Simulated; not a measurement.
## Nudged elastic band run: C3H10BNO

Input:

```yaml
crystal:
  periodic: [false, false, false]
  atoms:
    - { symbol: C, position_ang: [-1.763848, -0.862837, 0.825241] }
    - { symbol: "N", position_ang: [-0.783122, 0.132175, 0.330384] }
    - { symbol: B, position_ang: [0.495882, -0.150205, -0.205404] }
    - { symbol: C, position_ang: [1.030465, -1.64031, -0.341615] }
    - { symbol: O, position_ang: [1.369689, 0.833803, -0.646891] }
    - { symbol: C, position_ang: [0.905588, 2.217493, -0.532722] }
    - { symbol: H, position_ang: [-2.713832, -0.810767, 0.258616] }
    - { symbol: H, position_ang: [-1.340119, -1.87061, 0.705538] }
    - { symbol: H, position_ang: [-1.995879, -0.703617, 1.896304] }
    - { symbol: H, position_ang: [-1.137039, 1.105287, 0.420359] }
    - { symbol: H, position_ang: [2.038387, -1.655743, -0.774576] }
    - { symbol: H, position_ang: [0.384516, -2.251123, -0.988026] }
    - { symbol: H, position_ang: [1.081493, -2.149537, 0.63111] }
    - { symbol: H, position_ang: [-0.003743, 2.409049, -1.140179] }
    - { symbol: H, position_ang: [0.691383, 2.506603, 0.517532] }
    - { symbol: H, position_ang: [1.717278, 2.86764, -0.911272] }
basis:
  gaussian: { orbitals: STO-3G }
hamiltonian:
  xc: r2scan
neb:
  order_check: false
  images: 7
  f_tol: 0.05
  max_iterations: 37
  final_atoms:
    - { symbol: C, position_ang: [-1.81710989, -0.87094868, 0.6893594] }
    - { symbol: "N", position_ang: [-0.80500219, 0.12789754, 0.27147041] }
    - { symbol: B, position_ang: [0.51173163, -0.14830481, -0.16697377] }
    - { symbol: C, position_ang: [1.06046054, -1.63616607, -0.26622625] }
    - { symbol: O, position_ang: [1.41052344, 0.84088757, -0.54124151] }
    - { symbol: C, position_ang: [0.93318589, 2.22224887, -0.46053369] }
    - { symbol: H, position_ang: [-2.731531, -0.80209224, 0.06873702] }
    - { symbol: H, position_ang: [-1.39175254, -1.87864172, 0.57476375] }
    - { symbol: H, position_ang: [-2.111457, -0.73176276, 1.74802808] }
    - { symbol: H, position_ang: [-1.16621121, 1.09984272, 0.34289423] }
    - { symbol: H, position_ang: [2.09649623, -1.64731565, -0.62692061] }
    - { symbol: H, position_ang: [0.46421564, -2.2491565, -0.95682441] }
    - { symbol: H, position_ang: [1.0446987, -2.1455781, 0.70763023] }
    - { symbol: H, position_ang: [0.65391684, 2.51309931, 0.57402144] }
    - { symbol: H, position_ang: [1.76337709, 2.87556243, -0.79093614] }
    - { symbol: H, position_ang: [0.06155684, 2.40772909, -1.12284917] }
  initial_path:
    images:
      - { positions_ang: [[-1.763848, -0.862837, 0.825241], [-0.783122, 0.132175, 0.330384], [0.495882, -0.150205, -0.205404], [1.030465, -1.64031, -0.341615], [1.369689, 0.833803, -0.646891], [0.905588, 2.217493, -0.532722], [-2.713832, -0.810767, 0.258616], [-1.340119, -1.87061, 0.705538], [-1.995879, -0.703617, 1.896304], [-1.137039, 1.105287, 0.420359], [2.038387, -1.655743, -0.774576], [0.384516, -2.251123, -0.988026], [1.081493, -2.149537, 0.63111], [-0.003743, 2.409049, -1.140179], [0.691383, 2.506603, 0.517532], [1.717278, 2.86764, -0.911272]] }
      - { positions_ang: [[-1.76291537, -0.81439354, 0.78377672], [-0.72945585, 0.01008211, 0.58927207], [0.51411693, -0.15895163, -0.06194762], [1.08022902, -1.58821051, -0.36057076], [1.35505757, 0.89959991, -0.41588983], [0.85797514, 2.13492844, -0.58130322], [-2.53694913, -0.56228704, 0.17270839], [-1.43356631, -1.80015436, 0.56006253], [-2.15874965, -0.69227289, 1.77515089], [-1.02403805, 0.96862704, 0.78781808], [2.03997301, -1.52941125, -0.82534136], [0.38793838, -2.13942088, -1.01705483], [1.15519895, -2.16796099, 0.54153419], [-0.03482216, 2.14544078, -1.15338066], [0.60581845, 2.59229309, 0.31024776], [1.66128808, 2.67939271, -1.06068336]] }
      - { positions_ang: [[-1.76198274, -0.76595007, 0.74231244], [-0.6757897, -0.11201077, 0.84816015], [0.53235186, -0.16769826, 0.08150876], [1.12999303, -1.53611102, -0.37952651], [1.34042614, 0.96539682, -0.18488866], [0.81036229, 2.05236388, -0.62988444], [-2.36006627, -0.31380709, 0.08680077], [-1.52701363, -1.72969871, 0.41458707], [-2.3216203, -0.68092878, 1.65399777], [-0.91103711, 0.83196708, 1.15527716], [2.04155901, -1.4030795, -0.87610671], [0.39136077, -2.02771875, -1.04608365], [1.22890489, -2.18638498, 0.45195838], [-0.06590131, 1.88183256, -1.16658233], [0.5202539, 2.67798318, 0.10296351], [1.60529816, 2.49114542, -1.21009472]] }
      - { positions_ang: [[-1.7610501, -0.71750661, 0.70084816], [-0.62212355, -0.23410366, 1.10704822], [0.55058679, -0.17644489, 0.22496514], [1.17975705, -1.48401153, -0.39848227], [1.32579471, 1.03119372, 0.04611252], [0.76274943, 1.96979932, -0.67846566], [-2.1831834, -0.06532713, 0.00089316], [-1.62046094, -1.65924307, 0.2691116], [-2.48449095, -0.66958467, 1.53284466], [-0.79803616, 0.69530711, 1.52273624], [2.04314502, -1.27674775, -0.92687207], [0.39478315, -1.91601663, -1.07511248], [1.30261084, -2.20480897, 0.36238257], [-0.09698047, 1.61822434, -1.17978399], [0.43468934, 2.76367327, -0.10432073], [1.54930824, 2.30289813, -1.35950609]] }
      - { positions_ang: [[-1.76011747, -0.66906315, 0.65938388], [-0.5684574, -0.35619654, 1.3659363], [0.56882172, -0.18519152, 0.36842152], [1.22952107, -1.43191203, -0.41743802], [1.31116329, 1.09699063, 0.27711369], [0.71513658, 1.88723475, -0.72704688], [-2.00630054, 0.18315283, -0.08501445], [-1.71390825, -1.58878742, 0.12363613], [-2.64736161, -0.65824056, 1.41169155], [-0.68503522, 0.55864715, 1.89019532], [2.04473103, -1.150416, -0.97763743], [0.39820554, -1.8043145, -1.1041413], [1.37631678, -2.22323296, 0.27280676], [-0.12805963, 1.35461612, -1.19298565], [0.34912479, 2.84936336, -0.31160497], [1.49331832, 2.11465085, -1.50891745]] }
      - { positions_ang: [[-1.77436558, -0.71953453, 0.66687776], [-0.6275936, -0.23517302, 1.09231983], [0.5545492, -0.17596984, 0.2345727], [1.18725594, -1.48297554, -0.37963508], [1.33600332, 1.03296487, 0.07252489], [0.76964891, 1.97098828, -0.66041858], [-2.18760815, -0.06315844, -0.04657658], [-1.63336932, -1.661251, 0.23641804], [-2.51338546, -0.67662111, 1.49577568], [-0.80532922, 0.69394604, 1.50337005], [2.05767233, -1.27464091, -0.88995822], [0.41470806, -1.915525, -1.06731208], [1.29341226, -2.20381924, 0.38151263], [0.06743449, 1.64423692, -0.75123388], [0.70268787, 2.85591313, -0.43143777], [1.13537795, 2.18792041, -1.41240038]] }
      - { positions_ang: [[-1.78861368, -0.77000591, 0.67437164], [-0.6867298, -0.1141495, 0.81870335], [0.54027667, -0.16674816, 0.10072388], [1.1449908, -1.53403905, -0.34183214], [1.36084336, 0.9689391, -0.13206391], [0.82416124, 2.05474181, -0.59379028], [-2.36891577, -0.30946971, -0.00813871], [-1.55283039, -1.73371457, 0.34919994], [-2.37940931, -0.69500166, 1.57985981], [-0.92562321, 0.82924494, 1.11654478], [2.07061363, -1.39886583, -0.80227902], [0.43121059, -2.0267355, -1.03048286], [1.21050774, -2.18440553, 0.4902185], [0.26292861, 1.93385771, -0.30948211], [1.05625094, 2.86246289, -0.55127056], [0.77743758, 2.26118997, -1.31588331]] }
      - { positions_ang: [[-1.80286179, -0.8204773, 0.68186552], [-0.745866, 0.00687402, 0.54508688], [0.52600415, -0.15752649, -0.03312495], [1.10272567, -1.58510256, -0.3040292], [1.3856834, 0.90491333, -0.33665271], [0.87867356, 2.13849534, -0.52716199], [-2.55022338, -0.55578097, 0.03029915], [-1.47229147, -1.80617815, 0.46198185], [-2.24543315, -0.71338221, 1.66394395], [-1.04591721, 0.96454383, 0.7297195], [2.08355493, -1.52309074, -0.71459981], [0.44771311, -2.137946, -0.99365364], [1.12760322, -2.16499181, 0.59892436], [0.45842272, 2.22347851, 0.13226966], [1.40981401, 2.86901266, -0.67110335], [0.41949721, 2.33445953, -1.21936624]] }
      - { positions_ang: [[-1.81710989, -0.87094868, 0.6893594], [-0.80500219, 0.12789754, 0.27147041], [0.51173163, -0.14830481, -0.16697377], [1.06046054, -1.63616607, -0.26622625], [1.41052344, 0.84088757, -0.54124151], [0.93318589, 2.22224887, -0.46053369], [-2.731531, -0.80209224, 0.06873702], [-1.39175254, -1.87864172, 0.57476375], [-2.111457, -0.73176276, 1.74802808], [-1.16621121, 1.09984272, 0.34289423], [2.09649623, -1.64731565, -0.62692061], [0.46421564, -2.2491565, -0.95682441], [1.0446987, -2.1455781, 0.70763023], [0.65391684, 2.51309931, 0.57402144], [1.76337709, 2.87556243, -0.79093614], [0.06155684, 2.40772909, -1.12284917]] }
```

Command:

```bash
$ dft run input.yaml --threads 1 --pin off --max-ram 2048MiB --backend cpu --events-out ev --progress --plain --runs-dir out
```

Output, in part (warnings, iteration lines, the closing report on the highest movable image, with atoms numbered from 0):

```
NEB end point (image 0): max|allowed force component| = 1.163e-2 eV/Å (the criterion of neb.relax_end_points is 1.000e-2)
NEB end point (image 8): max|allowed force component| = 8.873e-3 eV/Å (the criterion of neb.relax_end_points is 1.000e-2)
NEB iter   1: max|band force component| = 6.975e1 eV/Å  barrier→ = 23.8742 eV  barrier← = 23.8742 eV  Δτ_max = 0.2000 Å  (199 SCF iters)
NEB iter   2: max|band force component| = 2.120e1 eV/Å  barrier→ = 7.8991 eV  barrier← = 7.8991 eV  Δτ_max = 0.2000 Å  (197 SCF iters)
NEB iter   3: max|band force component| = 8.361e0 eV/Å  barrier→ = 2.8454 eV  barrier← = 2.8455 eV  Δτ_max = 0.2000 Å  (179 SCF iters)
NEB iter   4: max|band force component| = 3.996e0 eV/Å  barrier→ = 0.8977 eV  barrier← = 0.8977 eV  Δτ_max = 0.1994 Å  (172 SCF iters)
NEB iter   5: max|band force component| = 1.742e0 eV/Å  barrier→ = 0.6119 eV  barrier← = 0.6119 eV  Δτ_max = 0.1973 Å  (180 SCF iters)
NEB iter   6: max|band force component| = 7.345e-1 eV/Å  barrier→ = 0.4467 eV  barrier← = 0.4467 eV  Δτ_max = 0.2000 Å  (181 SCF iters)
NEB iter   7: max|band force component| = 6.477e-1 eV/Å  barrier→ = 0.3034 eV  barrier← = 0.3034 eV  Δτ_max = 0.2000 Å  (178 SCF iters)
NEB iter   8: max|band force component| = 9.866e-1 eV/Å  barrier→ = 0.2736 eV  barrier← = 0.2736 eV  Δτ_max = 0.1000 Å  (174 SCF iters)
NEB iter   9: max|band force component| = 5.772e-1 eV/Å  barrier→ = 0.1875 eV  barrier← = 0.1875 eV  Δτ_max = 0.2000 Å  (173 SCF iters)
NEB iter  10: max|band force component| = 4.826e-1 eV/Å  barrier→ = 0.1241 eV  barrier← = 0.1241 eV  CI = image 4  Δτ_max = 0.1965 Å  (175 SCF iters)
NEB iter  11: max|band force component| = 2.226e-1 eV/Å  barrier→ = 0.1003 eV  barrier← = 0.1004 eV  CI = image 4  Δτ_max = 0.1996 Å  (177 SCF iters)
NEB iter  12: max|band force component| = 7.435e-1 eV/Å  barrier→ = 0.0863 eV  barrier← = 0.0863 eV  CI = image 5  Δτ_max = 0.0988 Å  (180 SCF iters)
NEB iter  13: max|band force component| = 4.076e-1 eV/Å  barrier→ = 0.0862 eV  barrier← = 0.0862 eV  CI = image 5  Δτ_max = 0.0693 Å  (180 SCF iters)
NEB iter  14: max|band force component| = 9.578e-2 eV/Å  barrier→ = 0.0861 eV  barrier← = 0.0861 eV  CI = image 5  Δτ_max = 0.0325 Å  (167 SCF iters)
NEB iter  15: max|band force component| = 3.087e-2 eV/Å  barrier→ = 0.0861 eV  barrier← = 0.0861 eV  CI = image 5  Δτ_max = 0.0000 Å  (311 SCF iters)
Total energy: -7391.63589879 eV, -271.6376090499 hartree
Atom 0 at    -1.816924    -0.953174     0.699985 Å, force     0.005263     0.003306    -0.000463 eV/Å
Atom 1 at    -0.848546     0.093717     0.297379 Å, force    -0.005347    -0.005508     0.001302 eV/Å
Atom 2 at     0.473651    -0.124942    -0.157919 Å, force    -0.002412     0.001693    -0.002409 eV/Å
Atom 3 at     1.061593    -1.598905    -0.277393 Å, force     0.004228     0.000841     0.003556 eV/Å
Atom 4 at     1.359471     0.870958    -0.531161 Å, force    -0.002112     0.004241     0.002108 eV/Å
Atom 5 at     0.953243     2.273748    -0.469242 Å, force     0.000814    -0.005569    -0.001635 eV/Å
Atom 6 at    -2.719187    -0.938976     0.057689 Å, force    -0.000104     0.000830     0.000179 eV/Å
Atom 7 at    -1.337864    -1.938554     0.606897 Å, force    -0.000361     0.000479    -0.000227 eV/Å
Atom 8 at    -2.143238    -0.818571     1.749667 Å, force    -0.000268    -0.000652     0.000189 eV/Å
Atom 9 at    -1.257891     1.045224     0.381400 Å, force     0.001112     0.000804    -0.000816 eV/Å
Atom 10 at     2.092873    -1.578527    -0.651135 Å, force    -0.001288     0.001350     0.000445 eV/Å
Atom 11 at     0.473608    -2.222304    -0.965545 Å, force    -0.001010    -0.000179    -0.001188 eV/Å
Atom 12 at     1.072860    -2.116370     0.692311 Å, force    -0.000504    -0.001291    -0.001513 eV/Å
Atom 13 at    -0.079059     2.452371    -0.111743 Å, force     0.002188    -0.000683     0.001417 eV/Å
Atom 14 at     1.647222     2.815506     0.205406 Å, force    -0.001096     0.000322    -0.000530 eV/Å
Atom 15 at     1.045287     2.716098    -1.482197 Å, force     0.000896     0.000016    -0.000414 eV/Å
Dipole moment:    -0.378609     0.277753     0.116710 e Å
```

The run converged. A vibrational analysis at the climbing image gives one clearly imaginary mode, 180i cm⁻¹: a first-order saddle point. Limits of this set-up: minimal basis.

Final band (atoms are numbered from 1 in the order of the input):

```tsv
image	path coordinate (Å)	energy (eV)	dihedral B3–O5–C6–H14 (°)
0	0.00	0.000	-62
1	0.39	0.006	-52
2	0.77	0.026	-41
3	1.16	0.053	-28
4	1.55	0.077	-14
5	1.93	0.086	0
6	2.55	0.063	23
7	3.16	0.020	43
8	3.78	0.000	61
```

The run took 6.7 min on 1 thread of Intel(R) Xeon(R) Platinum 8488C (Sapphire Rapids) (shared host), peak memory 0.17 GiB.
